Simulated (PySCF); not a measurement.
# Relativistic effects on the NMR shieldings of trans-PtH(PF3)2Me, CH4F6P2Pt

Geometry:
```
atom   x (Å)   y (Å)   z (Å)
 Pt1   0.582  -0.014   0.013
  H2   2.216  -0.066   0.076
  P3   0.630   2.173   0.278
  F4   1.982   2.977   0.277
  F5   0.017   2.736   1.615
  F6  -0.159   3.049  -0.765
  C7  -1.569   0.046  -0.093
  H8  -2.034  -0.797   0.441
  H9  -1.877  -0.017  -1.150
 H10  -2.011   0.962   0.327
 P11   0.570  -2.210  -0.202
 F12   1.859  -2.981  -0.665
 F13  -0.456  -2.863  -1.202
 F14   0.230  -3.039   1.092
```

Level of theory for the GIAO shieldings: PBE0/pcSseg-1 (x2c-TZVPall-2c with s functions decontracted on Pt, pcSseg-1 with s functions decontracted on P), isolated molecule, Gaussian nuclear model, structure from PBE0-D3(BJ)/def2-SVP (PySCF integrals, density fitting).

Equivalent atoms are averaged.

Isotropic shieldings, SFX2C-1e:
```csv
atoms,σ (ppm)
Pt1,3941
P3/P11,156.3
F4/F5/F6/F12/F13/F14,199.0
C7,193.7
H2,32.97
H8/H9/H10,31.26
```

**Question.** Give the shieldings of the two-component calculation and the changes.

**Answer.** 
| atoms | place against the nearest atom past Zn | spin change | σ, full (ppm) |
| --- | --- | --- | --- |
| Pt1 | itself | +4420 | 8361 |
| P3/P11 | bonded | +38.6 | 194.9 |
| F4/F5/F6/F12/F13/F14 | 2 bonds away | +3.6 | 202.6 |
| C7 | bonded | +2.3 | 195.9 |
| H2 | bonded | -0.91 | 32.06 |
| H8/H9/H10 | 2 bonds away | -0.40 | 30.86 |

Spin change: spin–orbit X2C less spin-free X2C; at a heavy nucleus it also holds the spin-dependent field terms, which shield all compounds of the element alike (a few ppm at F already). Among H and C the largest spin change is at C7 (bonded): shielded by 2.3 ppm, so its chemical shift falls against a spin-free estimate.

**Question.** How much does spin–orbit coupling lower the total energy, and what happens to the HOMO–LUMO gap?

**Answer.** With screened-nuclear spin–orbit coupling the energy falls by 468.2 eV, nearly all of it in the cores of the heavy atoms; the gap goes from 5.26 to 5.27 eV.

Run times: of two timed runs behind this (inputs of 14 atoms), the shorter needed 4.6 min of wall time and the longer 18 min, on one thread of Intel Xeon Platinum 8259CL. The hosts were shared with other jobs.
